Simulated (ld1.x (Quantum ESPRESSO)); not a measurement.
**How hard is this V PAW potential?**

V (Z = 23), PAW, made with ld1.x (Quantum ESPRESSO) 7.5 (LDA (PZ), scalar-relativistic). Core [Ne] 3s2, reference 3p6 3d3 4s1.75 4p0 (charge +0.25). Waves: 4s (bound): rcut 1.95, rcutus 2.55 bohr; 4s channel at 0.1 Ry: rcut 1.95, rcutus 2.55 bohr; 3p (bound): rcut 1.90, rcutus 2.20 bohr; 4p (bound, empty): rcut 1.90, rcutus 2.20 bohr; 3d (bound): rcut 1.80, rcutus 2.40 bohr; 3d channel at 0.1 Ry: rcut 1.80, rcutus 2.40 bohr. Local part: all-electron potential smoothed inside 1.65 bohr (lloc = -1). Core correction: Bessel-smoothed model core, default radius (core density twice the valence density). Augmentation charge: PSQ, inside the norm-conserving radii.

The pseudo-atom Hamiltonian at the reference potential is diagonalised in spherical Bessel functions j_l(qr) that vanish at 20 bohr, with q² up to the cutoff. All-electron valence levels (Ry): 4s -0.4668, 3p -3.3616, 4p -0.2061, 3d -0.5244.

Question: How do the lowest levels (Ry) of each channel move with the cutoff, and are there ghosts?

Answer:

| cutoff (Ry) | s #1 | s #2 | s #3 | p #1 | p #2 | p #3 | d #1 | f #1 | f #2 | Σ f·Δε (mRy) |
| --- | --- | --- | --- | --- | --- | --- | --- | --- | --- | --- |
| 8 | -0.4667 | -0.0465 | 0.0610 | -2.6779 | -0.1972 | 0.0028 | -0.4607 | 0.0705 | 0.1822 | 4293.3 |
| 10 | -0.4667 | -0.0465 | 0.0610 | -3.1893 | -0.2047 | 0.0015 | -0.4973 | 0.0705 | 0.1822 | 1115.1 |
| 12 | -0.4667 | -0.1769 | -0.0465 | -3.3281 | -0.2060 | 0.0013 | -0.5141 | 0.0705 | 0.1822 | 231.7 |
| 15 | -0.6500 | -0.4667 | -0.0465 | -3.3600 | -0.2061 | 0.0013 | -0.5211 | 0.0705 | 0.1822 | 19.5 |
| 18 | -1.0605 | -0.4668 | -0.0465 | -3.3611 | -0.2061 | 0.0013 | -0.5240 | 0.0705 | 0.1822 | 4.3 |
| 21 | -1.1992 | -0.4668 | -0.0465 | -3.3611 | -0.2061 | 0.0013 | -0.5242 | 0.0705 | 0.1822 | 3.6 |
| 25 | -1.2754 | -0.4668 | -0.0465 | -3.3614 | -0.2061 | 0.0013 | -0.5242 | 0.0705 | 0.1822 | 1.9 |
| 30 | -1.3284 | -0.4668 | -0.0465 | -3.3615 | -0.2061 | 0.0013 | -0.5243 | 0.0705 | 0.1822 | 0.5 |
| 35 | -1.3487 | -0.4668 | -0.0465 | -3.3615 | -0.2061 | 0.0013 | -0.5244 | 0.0705 | 0.1822 | 0.3 |
| 40 | -1.3563 | -0.4668 | -0.0465 | -3.3615 | -0.2061 | 0.0013 | -0.5244 | 0.0705 | 0.1822 | 0.2 |
| 400 | -1.3596 | -0.4668 | -0.0465 | -3.3616 | -0.2061 | 0.0013 | -0.5244 | 0.0705 | 0.1822 | 0.0 |

Result: ghost state, extra bound levels that the all-electron valence spectrum of the same l lacks: s at -18.5 eV (a true bound ghost makes a file unfit for plane-wave use); 10 mRy is reached at 18 Ry and 1 mRy at 30 Ry.

The calculation behind this took 1.8 s of wall time on one thread (processor not recorded).
